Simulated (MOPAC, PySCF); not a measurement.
[Au(H2O)(CN)], neutral singlet in the gas phase. 

Cartesian coordinates (Å):
```xyz
6

Au    -0.0014    -0.0568    -0.0458
O      0.4723     1.6758     1.2033
H      0.2656     1.4977     2.1427
H     -0.0790     2.4457     0.9580
C     -0.4126    -1.5793    -1.1440
N     -0.6701    -2.5123    -1.8149
```
Charge 0, multiplicity 1.

All levels are single points at this geometry (PBE-D3(BJ)/def2-SVP); Pople sets use spherical d functions. Orbital energies aren't observables, and empty levels follow the basis.

```csv
level,HOMO (eV),LUMO (eV),gap (eV),dipole (D),"vertical IE, Delta-SCF (eV)"
B3LYP-D3(BJ)/def2-TZVP in PySCF,-7.83,-2.08,5.75,9.91,–
PBE-D3(BJ)/def2-TZVP in PySCF,-6.80,-2.60,4.20,9.64,–
TPSSh-D3(BJ)/def2-TZVP in PySCF,-7.27,-2.05,5.23,9.88,–
B3LYP/6-311+G** (LANL2DZ on Au) in PySCF,-7.93,-2.30,5.63,9.87,–
M06-2X/6-31G* (LANL2DZ on Au) in PySCF,-9.25,-0.89,8.36,9.69,–
PBE/6-31G* (LANL2DZ on Au) in PySCF,-6.65,-2.43,4.22,9.25,10.07
SVWN5/6-31G* (LANL2DZ on Au) in PySCF,-6.89,-2.60,4.29,9.28,–
HF/6-31G* (LANL2DZ on Au) in PySCF,-10.76,1.05,11.81,10.51,–
PM7 in MOPAC,-9.93,0.56,10.48,7.32,–
```
